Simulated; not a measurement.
Consider the substitution at a C–S bond: `CSSCF` + `[OH][Al]([OH])[F]` → `C[O][Al]([OH])[F]` + `FCSS`.

Gas-phase electronic energies from the program, PBE0-D4/def2-TZVP geometries. CCSD(T)/CBS is the MP2 limit (def2-TZVPP, def2-QZVPP) plus CCSD(T) − MP2 in def2-TZVPP, frozen cores. This one scheme is used for every species. Functionals use def2-TZVPP. B3LYP here is the variant with VWN-RPA as its local correlation; programs differ in this. Each species was taken in one conformer, which may not be the lowest.

| level | ΔE (kJ/mol) | difference from CCSD(T)/CBS |
| --- | --- | --- |
| PBE-D4 | 66.9 | -0.8 |
| r2SCAN-D4 | 66.1 | -1.6 |
| PBE0-D4 | 65.4 | -2.3 |
| B3LYP-D4 | 60.2 | -7.5 |
| ωB97X-V | 60.6 | -7.1 |
| ωB97M-V | 63.7 | -4.0 |
| B2PLYP | 61.9 | -5.8 |
| PBE | 64.6 | -3.1 |
| r2SCAN | 65.6 | -2.1 |
| PBE0 | 63.4 | -4.3 |
| B3LYP | 56.4 | -11.3 |
| HF/def2-TZVPP | 46.8 | -20.9 |
| MP2/def2-TZVPP | 72.1 | 4.4 |
| SCS-MP2/def2-TZVPP | 64.4 | -3.3 |
| CCSD/def2-TZVPP | 59.8 | -7.9 |
| CCSD(T)/def2-TZVPP | 63.0 | -4.7 |
| HF/def2-QZVPP | 46.3 | -21.4 |
| MP2/def2-QZVPP | 74.6 | 6.9 |
| SCS-MP2/def2-QZVPP | 67.0 | -0.7 |
| HF/CBS(def2) | 46.3 | -21.4 |
| MP2/CBS(def2) | 76.8 | 9.1 |
| CCSD/CBS(def2) | 64.4 | -3.3 |
| CCSD(T)/CBS | 67.7 | 0 |

Largest T1 diagnostic among the species: 0.012.

In def2-TZVPP, CCSD(T) changes the Hartree–Fock value by +16.3 kJ/mol (the triples alone add +3.3 kJ/mol) and MP2 changes it by +25.4 kJ/mol. The D4 term adds +3.8 kJ/mol with B3LYP and +2.0 kJ/mol with PBE0; it sums over pairs of atoms, weighted by their polarisabilities, and B3LYP, whose exchange is more repulsive, gets the larger term.

CCSD(T)/CBS has its own doubt, a few kJ/mol and more with outer-core shells, so smaller differences from it don't rank the levels.

Wall-clock times of runs on species here (6 to 10 atoms): PBE-D4/def2-TZVPP single point (4 runs), 2.1 to 3.2 s each on 2 to 4 threads; wB97X-V/def2-TZVPP single point (4 runs), 6.5 to 10 s each on 2 to 4 threads; MP2/def2-QZVPP single point (3 runs), 11 to 23 s each on 2 to 4 threads; PBE0-D4/def2-TZVP vibrational analysis (3 runs), 75 s to 4 min each on 2 threads. They ran on Arm Neoverse V1 or Arm Neoverse V2 (where recorded). Some hosts were shared, so the times are rough. The program was a development build.
